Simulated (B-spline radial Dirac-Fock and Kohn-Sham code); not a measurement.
**X-ray lines that fill the 3p3/2 vacancy in Sg⁺**

System: seaborgium as Sg⁺ in the configuration [Rn] 5f14 6d3 7s2 (predicted ground configuration).

Method: a relativistic independent-particle model: LDA orbitals of the hole state, radiative multipoles to third order, Auger rates from the Coulomb interaction with a continuum orbital, Dirac-Fock energies. Computed with a B-spline atomic structure program.

| line | multipole | energy (eV) | width (meV) | share (%) |
| --- | --- | --- | --- | --- |
| M3-M4 | E1 | 724.2 | 0.216 | 0.0657 |
| M3-M5 | E1 | 1065.8 | 6.76 | 2.06 |
| M3-N1 | E1 | 3914.6 | 54.3 | 16.5 |
| M3-N2 | E2 | 4140.2 | 0.214 | 0.0650 |
| M3-N3 | E2 | 4671.0 | 0.189 | 0.0574 |
| M3-N4 | E1 | 5020.5 | 23.5 | 7.15 |
| Mγ (M3-N5) | E1 | 5111.1 | 169 | 51.3 |
| M3-N6 | E2 | 5572.2 | 0.576 | 0.175 |
| M3-N7 | E2 | 5597.4 | 3.44 | 1.05 |
| M3-O1 | E1 | 5757.8 | 14.9 | 4.52 |
| M3-O2 | E2 | 5855.8 | 0.0533 | 0.0162 |
| M3-O3 | E2 | 5997.8 | 0.0593 | 0.0180 |
| M3-O4 | E1 | 6141.8 | 5.99 | 1.82 |
| M3-O5 | E1 | 6162.8 | 44.3 | 13.5 |
| M3-P1 | E1 | 6265.1 | 3.23 | 0.982 |
| M3-O6 | E2 | 6329.2 | 0.0621 | 0.0189 |
| M3-O7 | E2 | 6332.8 | 0.378 | 0.115 |
| M3-P4 | E1 | 6360.0 | 0.176 | 0.0537 |
| M3-Q1 | E1 | 6360.3 | 0.477 | 0.145 |
| M3-P5 | E1 | 6361.2 | 1.24 | 0.379 |

The listed lines hold 100.0 % of the radiative rate. The radiative width is 0.329 eV in the length form and 0.328 eV in the velocity form; the two differ because the transition energies are not eigenvalue differences of the potential that gave the orbitals.
